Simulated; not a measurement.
A geometry relaxed with CAM-B3LYP-D3(BJ)/def2-TZVP run with an electronic-structure code, charge 0, multiplicity 1:

```xyz
6

N     -1.0554    -0.0497     0.0089
In     0.9489     0.0442    -0.0115
H     -1.5819    -0.8940     0.1548
H     -1.6616     0.7436    -0.1124
H      1.7486    -1.4451     0.2288
H      1.6014     1.6009    -0.2684
```

Write the SMILES and the bond lengths and angles.

`[NH2][InH2]`
Bonded distances (Å): N1–In2 2.007, N1–H3 1.006, N1–H4 1.006, In2–H5 1.707, In2–H6 1.707. Bond angles (°): In2–N1–H3 124.3, In2–N1–H4 124.3, H3–N1–H4 111.4, N1–In2–H5 115.2, N1–In2–H6 115.2, H5–In2–H6 129.6.
